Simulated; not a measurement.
Species: Ni21+. Configuration: [He] 2s2 2p3.

Calculated with a radial shooting solver on a logarithmic mesh with Libxc functionals: non-relativistic Kohn-Sham, SOGGA, spin-polarised, spherical densities, point nucleus; open shells are filled with parallel spins first.

Energy parts (eV):
part                      energy
total                 -31453.026
kinetic                31447.153
electron-nucleus      -65974.443
Hartree                 3955.170
exchange-correlation    -880.905

Orbitals (lengths in bohr, moments of r in powers of bohr; <r^-3> diverges for s and p1/2; r(90%) holds 90 % of the orbital's charge):
\begin{tabular}{lrrrrrr}
orbital & occ. & eigenvalue (eV) & <r^2> & <r^-3> & <r> & r(90%) \\ \hline
1s up & 1 & -9243.740 & 0.004012 & - & 0.05474 & 0.0974 \\
1s down & 1 & -9226.035 & 0.003996 & - & 0.05464 & 0.0972 \\
2s up & 1 & -1917.055 & 0.06417 & - & 0.2341 & 0.359 \\
2s down & 1 & -1886.838 & 0.06508 & - & 0.2358 & 0.361 \\
2p up & 3 & -1830.450 & 0.04882 & 689.7 & 0.2009 & 0.324 \\
2p down & 0 & -1793.615 & 0.04977 & 680.2 & 0.2027 & 0.327 \\
\end{tabular}

The highest occupied level is 2p up at -1830.4 eV. The spin density at the nucleus is -4.47 e/bohr^3 (1s -19.62, 2s 15.15), a Fermi contact field of -234 T. For comparison, the ionisation energy in NIST's Atomic Spectra Database is 1880 eV (semi-empirical). In exact Kohn-Sham theory the highest level is minus the ionisation energy, but local and semilocal functionals leave it too shallow, through self-interaction and a potential that decays too fast; potentials with the right tail come closer. The electron density at the nucleus is 1.495e+04 e/bohr^3. Summed over all electrons, <r^2> = 0.2837 bohr^2, which gives a Langevin (diamagnetic) susceptibility term of -0.225 x 10^-6 cm^3/mol. Spin moment in Bohr magnetons: 3.

The calculation behind this took 0.06 s of wall time on one thread of Arm Neoverse V2. The host was shared with other jobs.
